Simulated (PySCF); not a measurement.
Identify the unknown among the candidates.

All candidates are C8H16.

- Dipole: 0.37 D [CAM-B3LYP/def2-SVPD]
- Valence photoelectron: vertical ionisation energy: 9.43 eV [ΔSCF CAM-B3LYP/def2-SVPD]
- Polarisability: 98.5 au [CAM-B3LYP/def2-SVPD]
- Rotational structure: rotational constants A, B, C: 2.534, 1.450, 1.185 GHz [PBE0-D3(BJ)/def2-SVP]
- Triplet: lowest triplet excitation (Tamm–Dancoff): 4.34 eV [TDA CAM-B3LYP/def2-SVPD]
- 13C NMR: chemical shifts (computed TMS as zero) by class: 144.1 (1 C), 122.6 (1 C), 48.5 (1 C), 36.4 (1 C), 36.1 (1 C), 31.1 (2 C), 10.1 (1 C) ppm [GIAO PBE/pcSseg-1]

Gas-phase values; electronic properties from PySCF, density fitting. Levels stand in brackets. Isolated species at its PBE0-D3(BJ)/def2-SVP geometry (one conformer only). NMR values are class means; diastereotopic atoms form classes of their own.

Question: Which candidate is it?
A. `C=CCC(C)(C)CC`
B. `C[C@@H]1CCC[C@@H](C)C1`
C. `CC(C)=C(C)C(C)C`

Answer: A. It is `C=CCC(C)(C)CC`. Numbering: `[CH2:1]=[CH:2][CH2:3][C:4]([CH3:5])([CH3:6])[CH2:7][CH3:8]`. Its formula, C8H16, gives 1 degree of unsaturation: 0 rings and 1 π bond in the structure found. 8 carbons fall into 7 classes; from least to most shielded: alkene CH carbon [C2] (144.1 ppm), terminal =CH2 carbon [C1] (122.6 ppm), allylic carbon [C3] (48.5 ppm), quaternary sp3 carbon [C4] (36.4 ppm), chain CH2 carbon [C7] (36.1 ppm), methyl carbon [C5/C6] (31.1 ppm, 2 C), methyl carbon [C8] (10.1 ppm). The first electron is taken from the HOMO, whose largest Löwdin shares are 0.36 on the terminal =CH2 carbon, 0.32 on the alkene CH carbon, 0.09 on the allylic carbon and 0.05 on the quaternary sp3 carbon. The optimised geometry has point group C1 and is an asymmetric top.

The others, at the same levels:
- `CC(C)=C(C)C(C)C` fails: its computed 13C shifts are 139.5 (1 C), 129.6 (1 C), 34.8 (1 C), 22.5 (2 C), 22.2 (1 C), 20.9 (1 C), 13.7 (1 C) ppm, vertical ionisation energy is 8.20 eV (against 9.43 eV) and lowest triplet excitation (Tamm–Dancoff) is 4.11 eV (against 4.34 eV).
- `C[C@@H]1CCC[C@@H](C)C1` fails: it has 5 carbon classes against 7; its computed 13C shifts are 45.2 (1 C), 38.0 (2 C), 31.3 (2 C), 24.5 (1 C), 22.8 (2 C) ppm, vertical ionisation energy is 10.22 eV (against 9.43 eV) and lowest triplet excitation (Tamm–Dancoff) is 7.97 eV (against 4.34 eV).

Each candidate is one conformer, not necessarily the lowest. Dipoles, sizes and rotational constants follow the conformer. The torsions of the flexible species, by atom-mapped SMILES:
- `[CH2:1]=[CH:2][CH2:3][C:4]([CH3:5])([CH3:6])[CH2:7][CH3:8]`: C1–C2–C3–C4 115°, C2–C3–C4–C5 -64°, C3–C4–C7–C8 57°
- `[CH3:1][C:2]([CH3:3])=[C:4]([CH3:5])[CH:6]([CH3:7])[CH3:8]`: C2–C4–C6–C7 103°

The conformers of `C[C@@H]1CCC[C@@H](C)C1` aren't listed.

Wall time of the runs with 24 atoms in the input: PBE/pcSseg-1 NMR shielding (3 runs), 42 to 62 s each; PBE0-D3(BJ)/def2-SVP geometry optimisation, 62 s; TDDFT CAM-B3LYP/def2-SVPD (3 runs), 2.8 to 11 min each. They ran on one thread (processor not recorded). This isn't a like-for-like benchmark.
